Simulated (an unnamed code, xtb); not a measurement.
**Ranking isomers of C2AlO**

3 gas-phase structures of C2AlO, found in a search over its isomers (lower ones may exist). Each was relaxed with GFN2-xTB:

A. `O=C=[C][Al]`, a doublet
B. `[C]1=[C]2[O][Al]12`, a doublet
C. `[C]#C[O][Al]`, a doublet

Question: Make a reasoned guess at their ranking by r2SCAN-D4/def2-SVP single-point energy.

Answer: Calculated order at r2SCAN-D4/def2-SVP: A (0.0), B (175.3), C (206.8) kJ/mol.

Energies above the lowest of each column, in kJ/mol; the last columns are at BLYP-D3(BJ)/def2-SVP geometries (a dash: not run or not comparable):

```
structure  GFN2-xTB  HF/STO-3G  r2SCAN-D4/def2-SVP  BLYP-D3(BJ)/def2-SVP  CCSD(T)/def2-SVP
        A       0.0        0.0                 0.0                   0.0               0.0
        B      62.2      128.2               175.3          relaxes to A                 –
        C      23.2       74.9               206.8                 152.6             134.3
```

Every level run on A puts it lowest or level with the lowest. Frequencies (BLYP-D3(BJ)/def2-SVP) were run for A, C alone. Open shells are spin-unrestricted, some with notable spin contamination. Large T1 diagnostics make some coupled-cluster values less sure.

Programs: unnamed code, xtb 6.7.1.

Wall time of the runs with 4 atoms in the input: unnamed code (15 runs), 0.5 to 59 s each. They ran on one thread of Arm Neoverse V1. The times give a sense of scale. The hosts were shared, so the times are rough. The unnamed code was a development build.
